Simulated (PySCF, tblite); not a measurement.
One entry of a table of gas-phase calculations, keyed by method. Lists by class give the value and the number of equivalent atoms.

```json
{
 "formula": "C5H13N3Si",
 "smiles": "CC[C@@H](C#N)[Si@@H](N)NC",
 "charge": 0,
 "multiplicity": 1,
 "geometry_level": "GFN2-xTB",
 "atoms_angstrom": [
  ["C", -3.057, 0.715, 0.089],
  ["C", -1.618, 0.439, -0.333],
  ["C", -0.796, -0.168, 0.808],
  ["C", -1.348, -1.42, 1.206],
  ["N", -1.751, -2.455, 1.491],
  ["Si", 1.033, -0.524, 0.356],
  ["N", 0.941, -1.795, -0.809],
  ["N", 1.721, 0.933, -0.23],
  ["C", 3.129, 1.053, -0.516],
  ["H", -3.541, -0.206, 0.409],
  ["H", -3.084, 1.421, 0.918],
  ["H", -3.625, 1.135, -0.738],
  ["H", -1.608, -0.243, -1.185],
  ["H", -1.149, 1.375, -0.645],
  ["H", -0.826, 0.5, 1.671],
  ["H", 1.784, -0.821, 1.584],
  ["H", 0.324, -2.573, -0.632],
  ["H", 1.778, -2.118, -1.267],
  ["H", 1.173, 1.52, -0.84],
  ["H", 3.441, 2.096, -0.436],
  ["H", 3.388, 0.689, -1.516],
  ["H", 3.682, 0.466, 0.212]
 ],
 "electronic_structure_code": "PySCF",
 "results": {
  "GFN2-xTB geometry": {
   "point_group": "C1",
   "rotational_constants_GHz": [2.051, 0.854, 0.685]
  },
  "PBE0/pcSseg-1 ground state and GIAO shieldings, non-relativistic": {
   "dipole_D": 4.42,
   "homo_eV": -7.05,
   "lumo_eV": 0.6,
   "shift_vs_computed_TMS_C_by_class_ppm": [
    [127.4, 1],
    [31.2, 1],
    [23.3, 1],
    [18.1, 1],
    [17.2, 1]
   ],
   "shift_vs_computed_TMS_H_by_class_ppm": [
    [5.14, 1],
    [2.84, 3],
    [1.81, 1],
    [1.33, 1],
    [1.28, 3],
    [1.22, 1],
    [1.08, 2],
    [0.34, 1]
   ],
   "shielding_other_nuclei_by_class_ppm": [
    ["N", -28.2, 1],
    ["N", 237.9, 1],
    ["N", 242.9, 1],
    ["Si", 376.0, 1]
   ],
   "charges_hirshfeld_e_by_atom": [-0.12, -0.06, -0.09, 0.08, -0.24, 0.42, -0.32, -0.25, -0.07, 0.04, 0.04, 0.04, 0.04, 0.04, 0.06, -0.09, 0.11, 0.12, 0.11, 0.04, 0.03, 0.05]
  },
  "GFN2-xTB harmonic vibrations, gas phase": {
   "strongest_ir_bands_cm-1_km_per_mol_modes": [
    [553.7, 216.7, 1],
    [839.0, 180.8, 1],
    [910.1, 168.7, 1],
    [1365.5, 103.0, 1],
    [2213.1, 316.8, 1],
    [2388.7, 305.6, 1]
   ],
   "zpe_kcal_per_mol": 112.7
  }
 }
}
```

The rotational constants make it an asymmetric top with κ = (2B − A − C)/(A − C) = -0.75, nearer the prolate limit (−1). The zero-point energy, half the sum of the 60 harmonic wavenumbers, equals 39400 cm⁻¹ or 471 kJ/mol. The dipole matches unit charges of opposite sign 0.92 Å apart (1 e·Å = 4.8032 D). With B = h/(8π²I), that is 505.379 GHz u Å² over I, the principal moments of inertia are 246.4, 591.6 and 737.6 u Å² (most abundant isotopes).

One conformer (not necessarily the lowest) at the GFN2-xTB geometry, without solvent or vibrations. NMR classes are plain means over equivalent atoms (diastereotopic ones count apart unless rotation or inversion swaps them), as if these changed places fast; in this geometry the members of some classes differ.

Shape of the structure used: `[CH3:1][CH2:2][C@@H:3]([C:4]#[N:5])[Si@@H:6]([NH2:7])[NH:8][CH3:9]`: C1–C2–C3–C4 62°, C2–C3–Si6–N7 -67°, C3–Si6–N8–C9 173°, H–N7–Si6–C3 -45°, H–N7–Si6–C3 175°.

Wall-clock times with 22 atoms in the input: PBE0/pcSseg-1 NMR shielding in PySCF, 91 s, on one thread of Arm Neoverse N1. The hosts were shared, so the times are rough.
